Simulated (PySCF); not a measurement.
C4H12Al2F2, singlet, geometry from GFN2-xTB (such geometries of metal compounds can be far from the true shape). Base run: WB97X/STO-3G in PySCF.

Geometry (Å):
```xyz
20

Al     1.4397    -0.0136     0.0195
Al    -1.4392     0.0131    -0.0190
F      0.0119     1.1669     0.0043
C      2.1863    -0.0266     1.8555
H      1.9074    -0.9176     2.4278
H      1.8706     0.8334     2.4556
H      3.2785    -0.0036     1.8340
C      2.1518    -0.0143    -1.8307
H      2.8380    -0.8445    -2.0186
H      2.7106     0.8955    -2.0674
H      1.3538    -0.0927    -2.5786
F     -0.0117    -1.1672     0.0011
C     -2.1600     0.0205     1.8276
H     -2.8156    -0.8315     2.0273
H     -2.7540     0.9125     2.0449
H     -1.3638    -0.0151     2.5807
C     -2.1787     0.0213    -1.8580
H     -1.9633    -0.8985    -2.4118
H     -1.7995     0.8444    -2.4731
H     -3.2665     0.1227    -1.8421
```
Charge 0, spin multiplicity 1.
All else is at PySCF's defaults.
Base energy -833.80952 Eh.

Each row names what was changed in the base input (with any setting that the change needs).

```csv
change,ΔE vs base (µEh),grid points,electrons on the grid
base,0.0,241056,79.99999
grids.level = 2,74.4,156288,79.99992
grids.level = 1,-954,73688,80.00058
grids.radi_method = mura_knowles,0.9,228360,79.99999
grids.becke_scheme = stratmann,-19.9,241056,80.00001
grids.radi_method = gauss_chebyshev,5.4,234840,79.99999
grids.prune = dft.gen_grid.sg1_prune,-640,102584,80.00046
grids.prune = off,-0.6,386544,79.99999
grids.level = 5,-44.9,628248,79.99999
grids.level = 7,-37.8,1298040,80.00000
"grids.atom_grid = (50, 194)",-368,132056,80.00049
```
